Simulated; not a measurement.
Start from `[NH2][Hf]([OH])([OH])[OH]` and change one atom or group to get `C[O][Hf]([NH2])([OH])[OH]`.

PBE0-D4/def2-TZVP geometries, multiplicity 1. Each molecule was computed in one conformer, which needn't be the lowest.

Elements past krypton have def2 core potentials.

```csv
property,`[NH2][Hf]([OH])([OH])[OH]`
size of the dipole moment (PBE/def2-TZVPP) / D,0.51
HOMO energy (B3LYP/def2-TZVPP) / eV,-6.75
HOMO–LUMO gap (PBE/def2-TZVPP) / eV,4.91
LUMO energy (PBE/def2-TZVPP) / eV,-0.67
HOMO energy (ωB97M-V/def2-TZVPP) / eV,-9.38
size of the dipole moment (ωB97M-V/def2-TZVPP) / D,0.54
```

Question: Give the same properties after the change, and the shifts. (Estimate.)

Answer: Computed: 
```tsv
property	`C[O][Hf]([NH2])([OH])[OH]`	shift
size of the dipole moment (PBE/def2-TZVPP) / D	0.84	0.33
HOMO energy (B3LYP/def2-TZVPP) / eV	-6.60	0.15
HOMO–LUMO gap (PBE/def2-TZVPP) / eV	4.82	-0.09
LUMO energy (PBE/def2-TZVPP) / eV	-0.61	0.06
HOMO energy (ωB97M-V/def2-TZVPP) / eV	-9.21	0.17
size of the dipole moment (ωB97M-V/def2-TZVPP) / D	0.91	0.37
```

With PBE0 the HOMO rises by 0.15 eV and the LUMO rises by 0.06 eV, so the gap narrows by about 0.09 eV. PBE moves the HOMO by 0.15 eV and ωB97M-V by 0.17 eV. The zero-point energy changes by 75.7 kJ/mol with +9 modes. Dipoles are sizes alone; their direction can turn.

B3LYP here is the variant with VWN-RPA as its local correlation; programs differ in this.

Positive LUMOs are unbound, so they and the gaps depend on the basis.

Wall times of runs on species here (10 to 13 atoms): PBE0-D4/def2-TZVPP single point (2 runs), 2 to 2.5 s each on 2 to 4 threads, plus one NVIDIA H100 GPU for one of the runs; PBE0-D4/def2-TZVP vibrational analysis (2 runs), 1.8 to 2.5 min each on 2 to 4 threads, plus one NVIDIA H100 GPU for one of the runs. The processor was Arm Neoverse V2 (where recorded). Some hosts and some GPUs were shared, and the program was a development build.
